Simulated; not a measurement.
A set of 12 reactions (redistribution), with CCSD(T)/CBS values in kJ/mol:

```json
{"reaction": "`CC[O][Zr]([OH])([F])[Cl]` + `C#C[SiH3]` → `C#[C][Zr]([OH])([F])[Cl]` + `CCO[SiH3]`", "ΔE": "68.5"}
{"reaction": "`C[O][Ge][SH]` + `[NH2][In]([F])[SH]` → `[SH][Ge][SH]` + `C[O][In]([NH2])[F]`", "ΔE": "51.6"}
{"reaction": "`NB(S)Br` + `[CH3][Ga]([OH])[OH]` → `CB(N)Br` + `[OH][Ga]([OH])[SH]`", "ΔE": "-38.1"}
{"reaction": "`B[SiH2]O[SiH2]F` + `[SiH3]C[SeH]` → `B[SiH2][SiH3]` + `F[SiH2]OC[SeH]`", "ΔE": "177.8"}
{"reaction": "`[BH2][AlH][CH3]` + `[F][AlH][CH2][SiH2]S` → `[CH3][AlH][BH]S` + `[F][AlH][CH2][SiH3]`", "ΔE": "-14.0"}
{"reaction": "`S[SiH](S)Cl` + `BO[SiH2]SC` → `BO[SiH](S)Cl` + `CS[SiH2]S`", "ΔE": "-9.5"}
{"reaction": "`NP[TeH]` + `N[SiH](O)F` → `P[TeH]` + `N[Si](N)(O)F`", "ΔE": "-90.7"}
{"reaction": "`C[B](F)[SnH3]` + `C#C[Se]C` → `C[Se]B(C)F` + `C#[C][SnH3]`", "ΔE": "-131.9"}
{"reaction": "`S[SiH](S)Cl` + `[CH3][In]([F])[Cl]` → `C[SiH](S)S` + `[F][In]([Cl])[Cl]`", "ΔE": "-10.5"}
{"reaction": "`CS[CH](O)[InH2]` + `[SiH3]NC=S` → `S=C[NH][InH2]` + `CSC(O)[SiH3]`", "ΔE": "2.6"}
{"reaction": "`F[SiH](F)Br` + `CC[SiH](O)[SiH3]` → `CC[SiH](F)Br` + `O[SiH](F)[SiH3]`", "ΔE": "-11.0"}
{"reaction": "`C[SiH2][SiH2]O` + `C#CB(Cl)Cl` → `C#C[SiH2][SiH2]C` + `OB(Cl)Cl`", "ΔE": "-47.8"}
```

Isolated molecules relaxed with PBE0-D4/def2-TZVP; ΔE leaves out vibrations. CBS: MP2 limit from def2 TZ/QZ plus the TZ coupled-cluster correction, frozen cores. This one scheme is used for every species. DFT in def2-TZVPP. B3LYP here is the variant with VWN-RPA as its local correlation; programs differ in this. def2 core potentials past Kr. For Br, Ga, Ge, In, Se, Sn, Te, Zr outer-core shells are correlated without core-valence functions, which leaves a few kJ/mol of doubt a bond. Scalar relativity is left out up to krypton. Each species was taken in one conformer, which may not be the lowest. Close contacts that the SMILES don't draw, and that count in the energies: S···Al 2.56 Å in `[F][AlH][CH2][SiH2]S`; In···S 2.82 Å in `CS[CH](O)[InH2]`.

Q: Give the mean, mean absolute and largest difference (level minus CCSD(T)/CBS, kJ/mol) for: PBE-D4, r2SCAN-D4, PBE0-D4, ωB97X-V, ωB97M-V, PBE, r2SCAN, PBE0, B3LYP, HF/def2-TZVPP, MP2/def2-TZVPP, CCSD(T)/def2-TZVPP, MP2/def2-QZVPP, MP2/CBS(def2). (Best estimate.)

A: Computed: 
```tsv
level	mean	mean absolute	largest
PBE-D4	-0.1	7.4	-38.8
r2SCAN-D4	-0.9	3.1	-17.1
PBE0-D4	-0.9	4.7	-24.4
ωB97X-V	-0.8	3.8	-8.9
ωB97M-V	0.1	2.4	7.6
PBE	-0.5	8.2	-38.0
r2SCAN	-0.9	3.1	-16.9
PBE0	-1.2	4.9	-23.7
B3LYP	-0.6	5.5	-13.7
HF/def2-TZVPP	-4.7	9.9	22.1
MP2/def2-TZVPP	1.3	2.2	9.1
CCSD(T)/def2-TZVPP	-1.5	2.4	4.2
MP2/def2-QZVPP	2.3	2.6	12.3
MP2/CBS(def2)	2.8	3.1	12.8
```

The largest T1 diagnostic in the set is 0.018, for `S=C[NH][InH2]` (customary mark 0.02).

CCSD(T)/CBS is a level of theory with its own doubt, and the functionals carry their triple-zeta basis error, so these figures describe this set and don't rank the functionals.

Wall times of runs on species here (4 to 15 atoms): PBE-D4/def2-TZVPP single point (47 runs), 0.85 to 7.5 s each on 2 to 4 threads, plus one NVIDIA H100 GPU for 3 of the runs; r2SCAN-D4/def2-TZVPP single point (47 runs), 1.5 to 18 s each on 2 to 4 threads, plus one NVIDIA H100 GPU for 3 of the runs; B97M-V/def2-TZVPP single point (33 runs), 2.4 to 21 s each on 2 to 4 threads, plus one NVIDIA H100 GPU for one of the runs; CCSD(T)/def2-QZVPP single point (7 runs), 6 to 28 s each on one NVIDIA H100 GPU, with 2 threads; PBE0-D4/def2-TZVP relaxation (47 runs), 4.9 s to 7.6 min each on 2 to 4 threads, plus one NVIDIA H100 GPU for 5 of the runs; PBE0-D4/def2-TZVP vibrational analysis (33 runs), 29 s to 5.4 min each on 2 to 4 threads, plus one NVIDIA H100 GPU for 2 of the runs. They ran on various AMD EPYC, Arm Neoverse and Intel Xeon processors (where recorded). Some hosts and some GPUs were shared, and the program was a development build.
